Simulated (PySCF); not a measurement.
## Electron correlation in Pb (lead, neutral)

[Xe] 4f14 5d10 6s1 6p3, high-spin 5S determinant (an excited configuration). Calculation: PySCF 2.14, in aug-cc-pVQZ-DK3 (10s9p7d4f2g, 118 functions); the spin-free X2C one-electron Hamiltonian (Gaussian nucleus). Frozen: [Xe] 4f14 5d10; 4 electrons correlated.

```json
{"level": "CCSD", "correlation energy (mhartree)": "-19.28"}
{"level": "(T)", "correlation energy (mhartree)": "-0.30"}
{"level": "CCSD(T)", "correlation energy (mhartree)": "-19.58"}
```

Diagnostics: T1 = 0.0032, D1 = 0.0055, largest double amplitude 0.027.

Problem. Is a single reference adequate?

Solution. Yes, within this model without spin-orbit coupling: T1 lies below 0.03 and no double amplitude reaches 0.07.

Spin-orbit coupling is strong in this species, so the high-spin LS determinant is a model state.
